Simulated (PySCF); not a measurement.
# Spectroscopy problems

All values are calculated (PySCF): J: B3LYP/pcJ-1, coordinates at the GFN2-xTB level, shieldings: GIAO PBE0/pcSseg-1. Fast rotation and ring inversion assumed for equivalent nuclei, single conformer, no solvent model, relativity neglected.

δ = σ(ref) − σ, references computed at the same level: ¹H (σref 31.72), ¹³C (σref 186.93) against TMS. Multiplet labels drop J under 1 Hz and among equivalent protons, and merge close values. Unscaled 3J(H,H) run several per cent high. Where no couplings were computed, multiplicities follow the n + 1 count of equivalent neighbours, and m marks all less simple cases (inequivalent or close neighbours, rings, F or P nearby). Shifts are as computed. Against solution values, carbons near 30 ppm lie about +3 ppm off and those near 130 ppm about +5 ppm. Of 1211 compounds with measured shifts, 218 miss one by over three times the rms of a fit or turn the order of signals round; such compounds aren't used in these exercises.

Q: C₂H₄O₂. ¹H NMR (500 MHz, computed): δ 8.05 (q, J = 1.2 Hz, 1H), 4.14 (d, J = 1.2 Hz, 3H). ¹³C{¹H} NMR (computed): δ 164.8 (CH), 49.0 (CH3). Identify the compound.

A: `InChI=1S/C2H4O2/c1-4-2-3/h2H,1H3`. Rings plus π bonds: 1 (no ring in the answer). 2 carbon signals for 2 carbons: no two carbons are equivalent. Carbon types of the structure: 1 × CH, 1 × CH3, which accounts for all hydrogens. δC 164.8: ester carbonyl carbon; lone-pair donation from the attached heteroatom keeps it upfield of a ketone carbonyl. δC 49.0: methyl carbon bonded to O; pulled downfield by the heteroatom. δH 8.05: hydrogen on an ester carbonyl carbon. δH 4.14: hydrogen on a methyl carbon bonded to O; its carbon carries O, which withdraws density.

Q: C₄H₆N₂O. ¹H NMR (600 MHz, computed): δ 8.17 (s, 1H), 3.05 (q, 2H), 1.36 (t, 3H). ¹³C{¹H} NMR (computed): δ 175.0 (C), 158.4 (CH), 23.9 (CH2), 17.1 (CH3). Identify the compound.

A: SMILES C(C)c1nnco1. Rings plus π bonds: 3 (1 ring in the answer). 4 carbon signals for 4 carbons: no two carbons are equivalent. Carbon types of the structure: 1 × C, 1 × CH, 1 × CH2, 1 × CH3, which accounts for all hydrogens. δC 175.0: substituted aromatic carbon next to the ring oxygen. δC 158.4: aromatic CH between two ring heteroatoms. δH 8.17: hydrogen on an aromatic CH between two ring heteroatoms; it sits in the deshielding region of the aromatic ring current. δH 3.05: hydrogen on an sp3 CH2 on an aromatic ring; benzylic-type position, deshielded by the ring.

The shifts were computed for this structure.

Wall time of the runs: PBE0/pcSseg-1 NMR shielding (2 runs, 8 to 13 atoms), 4.1 to 16 s each; B3LYP/pcJ-1 indirect spin-spin coupling (8 atoms), 12 s. They ran on one thread (processor not recorded). The times give a sense of scale, and aren't a controlled comparison.
